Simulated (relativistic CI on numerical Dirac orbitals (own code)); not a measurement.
**The 11-electron sequence from Pa⁸⁰⁺ to Lr⁹²⁺**

Method of calculation: Dirac-Coulomb-Breit CI, separate exchange-only KLI orbitals for each configuration, a model potential for QED, unscaled Slater integrals (own radial code, finite nucleus).

Configurations in the expansion (outside the closed core [Ne]): 3s, 3p, 3d, 4s, 4p, 4d, 4f. Levels of other configurations are missing.

Energies above each ion's lowest level, in eV. Levels are followed by their leading LS label, which can pass from one level to another where the coupling changes.

```tsv
Ion	3s 2S_1/2	3p 2P°_1/2	3p 2P°_3/2	3d 2D_3/2	3d 2D_5/2	4s 2S_1/2	4p 2P°_1/2
Pa⁸⁰⁺	0	224.89	1245.2	1486.3	1705.1	5438.8	5530.8
Cm⁸⁵⁺	0	246.44	1585.1	1842.7	2121.7	6246.3	6346.7
Bk⁸⁶⁺	0	250.86	1663	1923.9	2216.3	6418.6	6520.7
Cf⁸⁷⁺	0	255.2	1744.4	2008.6	2315	6594.7	6698.4
Es⁸⁸⁺	0	259.59	1829.7	2097.3	2418.1	6774.7	6880.2
Fm⁸⁹⁺	0	263.83	1918.9	2189.9	2525.6	6958.8	7065.9
Md⁹⁰⁺	0	268.15	2012.5	2286.8	2638	7147.1	7255.8
No⁹¹⁺	0	272.4	2110.4	2388.1	2755.4	7339.8	7450.1
Lr⁹²⁺	0	276.33	2212.7	2493.7	2877.6	7536.7	7648.5
```

The lowest level keeps the configuration 3s and J = 1/2 throughout.

Between Z = 100 and 103 the energy of 3p 2P°_1/2 follows a local power law Z^1.6. For orientation: electrostatic splittings inside a shell grow about linearly with the screened charge, excitations that change n as its square, and fine structure as its fourth power; written in Z itself the exponents are larger, since the screened charge grows faster in proportion.

Run times: 9 timed runs behind this needed 0.11 to 0.14 s of wall time each (median 0.11 s), on one thread (processor not recorded).
